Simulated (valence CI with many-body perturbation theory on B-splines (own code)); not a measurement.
# Energy levels of Sg LXXIV

Calculated by valence CI with perturbative core correlation (CI+MBPT): five valence electrons over a frozen Dirac-Fock core [Ar] 3d10, radial functions for each j: 11 s, 11 p, 10 d, 8 f, 5 g, 2 h, with the one-electron correlation potential Σ1, the two-electron term Σ2, the three-electron term Σ3, Breit, model QED; selected CI, second order for the rest, scaled by the run's own slope (own B-spline code, finite nucleus).

No measured spectrum was set against this ion. As an estimate, large intervals hold to a few tenths of a per cent, small ones and those within an open d or f shell to about a per cent. Among the levels kept, up to 2200 cm⁻¹ of a level comes from second order outside the variational space, and about a tenth of that is noise between levels of different J, which matters for small intervals.

Levels 181 to 190 of 190, with energies above the lowest level, (4s^2 4p1/2^2 4p3/2) J=3/2. "Leading %" is the weight of the configuration and term that name the level; weights of strongly mixed levels are sums over their largest components and can fall short, so below about 35 % the name and the second component can differ from the true leading terms, or belong to a minority configuration. In the jj column 3d3/2^4 stands for four electrons in 3d with j = 3/2.

| No. | Configuration | Term | J | E (eV) | Leading % | Leading jj | g |
| --- | --- | --- | --- | --- | --- | --- | --- |
| 181 | 4s.4p3.4d | 2P° | 1/2 | 1873.2 | 29 | 4s 4p1/2 4p3/2^2 4d3/2 (73 %) | 0.767 |
| 182 | 4s2.4p.4d.4f | 2D | 3/2 | 1873.4 | 57 | 4s^2 4p1/2 4d5/2 4f7/2 (98 %) | 0.909 |
| 183 | 4s2.4p.4d.4f | 2P | 1/2 | 1874.6 | 47 | 4s^2 4p1/2 4d5/2 4f7/2 (98 %) | 1.175 |
| 184 | 4s.4p3.4d | 2P° | 3/2 | 1875.8 | 18 | 4s 4p1/2 4p3/2^2 4d3/2 (78 %) | 1.231 |
| 185 | 4s.4p3.4d | 4D° | 1/2 | 1877.1 | 22 | 4s 4p1/2 4p3/2^2 4d3/2 (55 %) | 0.496 |
| 186 | 4s.4p2.4d.4f | 2P° | 3/2 | 1878.2 | 8 | 4s 4p1/2^2 4d3/2 4f5/2 (71 %) | 1.280 |
| 187 | 4s.4p3.4d | 2F° | 5/2 | 1879.1 | 30 | 4s 4p1/2 4p3/2^2 4d3/2 (87 %) | 1.019 |
| 188 | 4s.4p3.4d | 2D° | 3/2 | 1882.8 | 20 | 4s 4p1/2 4p3/2^2 4d3/2 (72 %) | 1.118 |
| 189 | 4s.4p3.4d | 2P° | 1/2 | 1883.8 | 21 | 4s 4p1/2 4p3/2^2 4d3/2 (60 %) | 0.987 |
| 190 | 4s2.4p2.5p | 2P° | 1/2 | 1886.5 | 43 | 4s^2 4p1/2^2 5p1/2 (91 %) | 0.663 |

Where two levels of one J and parity lie close, their mixing, g and order are uncertain.

Cost: the calculation behind this took 5.1 min on one thread of Arm Neoverse V1. The host was shared with other jobs.
